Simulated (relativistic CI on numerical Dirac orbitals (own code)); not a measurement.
Method of calculation: Dirac-Coulomb-Breit CI, orbitals from a KLI potential per configuration, model QED, unscaled Slater integrals (own radial code, finite nucleus).

The strongest absorption lines from the ground level of an ion, among the configurations computed and to levels below about 595 eV (vacuum wavelength in Å, gf): 24.680 (6.8), 24.755 (3.5), 24.960 (0.93), 24.960 (0.47), 25.061 (5.6), 25.536 (0.35), 29.811 (0.49), 30.721 (0.35).

Problem. Which ion is it?
A. Db⁶⁴⁺
B. Db⁶⁶⁺
C. Mc⁷⁴⁺
D. Ds⁶⁹⁺

Solution. A. Db⁶⁴⁺ has 41 electrons and the ground level 4s²4p⁶4d⁵ ²D5/2; the strongest line goes to 4s²4p⁶4d⁴4f ²D°5/2. The pattern of lines fixes the number of electrons, and along that sequence the line energies rise steadily with the charge (about as its square where n changes within one kind of shell, about linearly where n is kept but much faster in heavy ions where fine structure, which grows about as Z⁴, sets the gap, and irregularly where shells cross), which fixes Z. Configurations outside the model, such as inner-shell arrays, can give stronger lines. At this charge energies of transitions that change n are usually good to better than 1 %, and those within a shell (Δn = 0) to a few per cent.

LS names give the leading component of a level, which can be under half, so a name can repeat, a term be missing and a line seem to break the LS rules.

The run behind this needed 1.9 s on one thread of Arm Neoverse N1. The host was shared with other jobs.
